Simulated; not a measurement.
Species: Lr4+. Configuration: [Rn] 5f12.5 6f0.5 (fractional occupations, a model configuration). All-electron calculation, Dirac Kohn-Sham, PBE, spin-unpolarised, spherical densities, finite nucleus; open shells are shared between the two j in proportion to 2j + 1; Fermi nuclear charge, rms radius 5.95 fm (estimated from 0.836 A^(1/3) + 0.57 fm). Program: a radial shooting solver on a logarithmic mesh with Libxc functionals.

Unscreened Slater integrals over Kohn-Sham orbitals (cm^-1). Large and small components are both included.

| integral | value |
|---|---|
| F0(6f7/2,6f7/2) | 53099 |
| F2(6f7/2,6f7/2) | 29102 |
| F4(6f7/2,6f7/2) | 19555 |
| F6(6f7/2,6f7/2) | 14522 |
| F0(6f7/2,6f5/2) | 53394 |
| F2(6f7/2,6f5/2) | 29247 |
| F4(6f7/2,6f5/2) | 19637 |
| G2(6f7/2,6f5/2) | 29237 |
| G4(6f7/2,6f5/2) | 19633 |
| G6(6f7/2,6f5/2) | 14574 |
| F0(6f7/2,5f7/2) | 68110 |
| F2(6f7/2,5f7/2) | 10376 |
| F4(6f7/2,5f7/2) | 3994.7 |
| F6(6f7/2,5f7/2) | 2393.0 |
| G0(6f7/2,5f7/2) | 2605.9 |
| G2(6f7/2,5f7/2) | 2918.5 |
| G4(6f7/2,5f7/2) | 2282.6 |
| G6(6f7/2,5f7/2) | 1793.5 |
| F0(6f7/2,5f5/2) | 68214 |
| F2(6f7/2,5f5/2) | 10083 |
| F4(6f7/2,5f5/2) | 3866.7 |
| G2(6f7/2,5f5/2) | 2899.0 |
| G4(6f7/2,5f5/2) | 2253.1 |
| G6(6f7/2,5f5/2) | 1767.7 |
| F0(6f5/2,6f5/2) | 53698 |
| F2(6f5/2,6f5/2) | 29407 |
| F4(6f5/2,6f5/2) | 19732 |
| F0(6f5/2,5f7/2) | 68768 |
| F2(6f5/2,5f7/2) | 10550 |
| F4(6f5/2,5f7/2) | 4026.5 |
| G2(6f5/2,5f7/2) | 2824.1 |
| G4(6f5/2,5f7/2) | 2225.2 |
| G6(6f5/2,5f7/2) | 1752.3 |
| F0(6f5/2,5f5/2) | 68870 |
| F2(6f5/2,5f5/2) | 10242 |
| F4(6f5/2,5f5/2) | 3886.5 |
| G0(6f5/2,5f5/2) | 2496.0 |
| G2(6f5/2,5f5/2) | 2797.2 |
| G4(6f5/2,5f5/2) | 2191.3 |
| F0(5f7/2,5f7/2) | 208810 |
| F2(5f7/2,5f7/2) | 104630 |
| F4(5f7/2,5f7/2) | 68779 |
| F6(5f7/2,5f7/2) | 50692 |
| F0(5f7/2,5f5/2) | 211500 |
| F2(5f7/2,5f5/2) | 105980 |
| F4(5f7/2,5f5/2) | 69697 |
| G2(5f7/2,5f5/2) | 105770 |
| G4(5f7/2,5f5/2) | 69582 |
| G6(5f7/2,5f5/2) | 51302 |
| F0(5f5/2,5f5/2) | 214290 |
| F2(5f5/2,5f5/2) | 107480 |
| F4(5f5/2,5f5/2) | 70739 |

Run time: the run behind this took 0.2 s (wall time) on one thread of Arm Neoverse V2. The host was shared, so the time is rough.
